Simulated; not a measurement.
Values are calculated unless marked as measured or tabulated.
All-electron atom: the thulium ion Tm4+ in [Xe] 4f11 (the NIST ground configuration).

Code: a radial shooting solver on a logarithmic mesh with Libxc functionals. Model: scalar-relativistic Kohn-Sham, exchange-only PBE, spin-polarised, spherical densities, point nucleus; open shells are filled with parallel spins first (spin-orbit coupling, left out, can overturn this in heavy ions).

Energy parts (eV):
total: -368994.91
kinetic: 401254.42
electron-nucleus: -903678.39
Hartree: 141030.48
exchange: -7601.42

Orbitals (lengths in bohr, moments of r in powers of bohr):
| orbital | occ. | eigenvalue (eV) | <r^2> |
|---|---|---|---|
| 1s up | 1 | -59346.62 | 0.0005483 |
| 1s down | 1 | -59346.62 | 0.0005483 |
| 2s up | 1 | -10057.96 | 0.008514 |
| 2s down | 1 | -10057.92 | 0.008514 |
| 2p up | 3 | -8886.026 | 0.006946 |
| 2p down | 3 | -8885.998 | 0.006945 |
| 3s up | 1 | -2304.443 | 0.05583 |
| 3s down | 1 | -2302.936 | 0.05578 |
| 3p up | 3 | -1949.683 | 0.05629 |
| 3p down | 3 | -1948.175 | 0.05624 |
| 3d up | 5 | -1511.745 | 0.04691 |
| 3d down | 5 | -1510.597 | 0.04685 |
| 4s up | 1 | -499.0651 | 0.2786 |
| 4s down | 1 | -495.9189 | 0.2787 |
| 4p up | 3 | -382.1921 | 0.3157 |
| 4p down | 3 | -379.1043 | 0.3159 |
| 4d up | 5 | -227.0395 | 0.3735 |
| 4d down | 5 | -224.0119 | 0.3744 |
| 5s up | 1 | -100.6475 | 1.562 |
| 5s down | 1 | -99.2356 | 1.582 |
| 5p up | 3 | -71.6678 | 2.091 |
| 5p down | 3 | -70.6449 | 2.125 |
| 4f up | 7 | -56.4665 | 0.6367 |
| 4f down | 4 | -53.6862 | 0.6598 |
| 5d up | 0 | -37.5756 | 4.019 |
| 5d down | 0 | -37.1174 | 4.108 |
| 6s up | 0 | -33.7797 | 8.065 |
| 6s down | 0 | -33.5677 | 8.154 |

The highest occupied level is 4f down at -53.686 eV. The density falls to 0.001 e/bohr^3 at r = 2.97 bohr. Spin moment in Bohr magnetons: 3.

Timing: the calculation behind this needed 0.25 s of wall time on one thread (processor not recorded).
